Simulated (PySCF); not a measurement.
H4Sn, charge +2, singlet, at a GFN2-xTB geometry of the parent state (such geometries of metal compounds can be far from the true shape) (a state made from the parent by changing its charge; the closed-shell singlet is imposed and probably not the ground state, since Hund's rule favours a triplet for two holes in the threefold degenerate top level of the tetrahedral parent) (core potentials on Sn).

Input for PySCF:
```python
from pyscf import gto, scf, dft

mol = gto.M(
    atom='''
Sn   -0.000000    0.000000    0.000000
H    -0.835561    1.270893   -0.834699
H    -0.209306   -1.210320   -1.225304
H    -0.186072   -1.062305    1.359021
H     1.230939    1.001732    0.700982
''',
    basis='def2-svp',
    ecp={'Sn': 'def2-svp'},
    charge=2,
    spin=0,
    verbose=4,
)

mf = dft.RKS(mol)
mf.xc = 'blyp'
mf.kernel()
mf.analyze()
```

**Question.** Estimate the total energy that BLYP/def2-SVP (PySCF) returns for this input.

**Answer.** -215.570994 Ha

**Question.** Predict the nuclear repulsion energy from BLYP/def2-SVP.

**Answer.** 27.9824 Eh

**Question.** What is the computed number of basis functions (BLYP/def2-SVP)?

**Answer.** 46

**Question.** Estimate the HOMO energy that BLYP/def2-SVP returns for this input.

**Answer.** -22.49 eV
